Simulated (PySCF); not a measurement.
rhodium atom (Rh), quartet (core potentials on Rh).

The PySCF input:
```python
from pyscf import gto, scf, dft

mol = gto.Mole()
mol.atom = '''
    Rh    0.000000    0.000000    0.000000
'''
mol.basis = 'def2-sv(p)'
mol.ecp = {'Rh': 'def2-sv(p)'}
mol.charge = 0
mol.spin = 3
mol.verbose = 4
mol.build()

mf = dft.UKS(mol)
mf.xc = 'pbe0'
mf.kernel()
```

Question: What does this run give for the <S^2>, HOMO energy?

Answer: 
```
Property        Value
-----------  --------
<S^2>           3.750
HOMO energy  -5.30 eV
```

These values belong to the state on which the SCF converged, which isn't shown to be the lowest.
